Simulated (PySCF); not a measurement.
**Field gradients at the hydrogen positions**

C7H11FSi.
Z-matrix (Å and degrees, GFN2-xTB geometry), rows numbered from 1:
```
C 
C   1  1.5235
Si  2  1.9015  1  112.23
C   3  1.8877  2  115.13  1    74.63
C   4  1.3390  3  109.29  2   114.96
C   5  1.4532  4  116.69  3    -0.13
C   6  1.3389  5  116.07  4    -0.11
C   7  1.4852  3  125.83  2    63.27
F   8  1.3783  7  110.75  3     1.78
H   1  1.0888  2  110.77  3   179.99
H   1  1.0875  2  110.77  3   -59.84
H   1  1.0872  2  110.54  3    60.03
H   2  1.0900  1  109.20  3  -120.94
H   2  1.0914  1  109.33  3   122.47
H   3  1.4663  2  112.91  1   -57.59
H   4  1.0767  3  128.60  2   -65.52
H   5  1.0811  4  124.17  3  -180.00
H   6  1.0817  5  119.83  4   179.97
H   8  1.0972  7  112.14  3   120.43
H   8  1.0979  7  111.97  3  -116.58
```

Level: PBE0/pcSseg-1 (PySCF, non-relativistic); Q(2H) = 0.00286 b; rigid geometry, the same for H and D, with no vibrational averaging.

Task: Rank these positions by the coupling χzz of a deuteron there, largest first.
A. H11 (methyl hydrogen)
B. H16 (vinylic hydrogen)
C. H19 (methylene hydrogen)
D. H17 (vinylic hydrogen)
E. H15 (Si–H hydrogen)

Result: B (231 kHz), D (220 kHz), A (211 kHz), C (192 kHz), E (109 kHz).

Task: Give the electric field gradient Vzz (the principal value of largest size), its asymmetry and the 2H coupling at each hydrogen.

Result: 
```json
{"atom": "H10", "bonded to": "C1", "bond length (Å)": "1.089", "Vzz (au)": "0.3136", "η": "0.02", "χzz (kHz)": "211"}
{"atom": "H11", "bonded to": "C1", "bond length (Å)": "1.087", "Vzz (au)": "0.3145", "η": "0.02", "χzz (kHz)": "211"}
{"atom": "H12", "bonded to": "C1", "bond length (Å)": "1.087", "Vzz (au)": "0.3147", "η": "0.02", "χzz (kHz)": "211"}
{"atom": "H13", "bonded to": "C2", "bond length (Å)": "1.090", "Vzz (au)": "0.3116", "η": "0.02", "χzz (kHz)": "209"}
{"atom": "H14", "bonded to": "C2", "bond length (Å)": "1.091", "Vzz (au)": "0.3110", "η": "0.03", "χzz (kHz)": "209"}
{"atom": "H15", "bonded to": "Si3", "bond length (Å)": "1.466", "Vzz (au)": "0.1623", "η": "0.01", "χzz (kHz)": "109"}
{"atom": "H16", "bonded to": "C4", "bond length (Å)": "1.077", "Vzz (au)": "0.3435", "η": "0.03", "χzz (kHz)": "231"}
{"atom": "H17", "bonded to": "C5", "bond length (Å)": "1.081", "Vzz (au)": "0.3268", "η": "0.04", "χzz (kHz)": "220"}
{"atom": "H18", "bonded to": "C6", "bond length (Å)": "1.082", "Vzz (au)": "0.3261", "η": "0.06", "χzz (kHz)": "219"}
{"atom": "H19", "bonded to": "C8", "bond length (Å)": "1.097", "Vzz (au)": "0.2858", "η": "0.08", "χzz (kHz)": "192"}
{"atom": "H20", "bonded to": "C8", "bond length (Å)": "1.098", "Vzz (au)": "0.2846", "η": "0.08", "χzz (kHz)": "191"}
```

Task: Average by the element that carries the hydrogen.

Result: on C: 210 kHz over 10 positions, mean bond length 1.088 Å; on Si: 109 kHz over 1 position, mean bond length 1.466 Å.

Task: How does χzz go with the bond length over the 10 C–H bonds?

Result: A straight-line fit has a slope of -17.2 kHz for each 0.01 Å, with a correlation coefficient of -0.98, over lengths from 1.077 to 1.098 Å. The longer bonds have the smaller couplings here.

Task: Give the 2H NMR doublet splittings at H20 for a magnetic field along the z, y and x axes of the gradient: 3χ/2, 3χ(1 + η)/4, 3χ(1 − η)/4.

Result: With |χ| = 191.3 kHz and η = 0.080: 287, 155 and 132 kHz, to first order and without motion.

The structure is a single GFN2-xTB conformer in the gas phase; no vibrational or solvent corrections. GFN2-xTB bond lengths can be off by several hundredths of an ångström, more for odd bonds, and the gradients follow them. With a basis this small, the couplings can be 20 % off.

The PBE0/pcSseg-1 NMR shielding run behind this (20 atoms in its input) took 69 s (wall time) on one thread of Arm Neoverse N1, with a peak memory of 0.97 GiB. The host was shared with other jobs, which can slow a run.
